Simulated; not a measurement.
Li2+, 1 electrons, occupied as 1s0.5 2s0.5 (fractional occupations, a model configuration).

Method: scalar-relativistic Kohn-Sham, PBE, spin-polarised, spherical densities, point nucleus; open shells are filled with parallel spins first; computed with a radial shooting solver on a logarithmic mesh with Libxc functionals.

Energy parts (Ry):
total: -5.75528
kinetic: 5.74836
electron-nucleus: -11.36809
Hartree: 0.89062
exchange-correlation: -1.02617

Orbitals (lengths in bohr, moments of r in powers of bohr; <r^-3> diverges for s and p1/2; r(90%) holds 90 % of the orbital's charge):
orbital	occ.	eigenvalue (Ry)	<r^-3>	r(90%)	<r>	<r^4>
1s up	0.5	-8.50252	-	0.865	0.4867	0.2553
2s up	0.5	-1.77332	-	3.18	2.088	42.33

The highest occupied level is 2s up at -24.127 eV. The density falls to 0.001 e/bohr^3 at r = 2.95 bohr.

Run time: the calculation behind this needed 0.05 s (wall time) on one thread (processor not recorded).
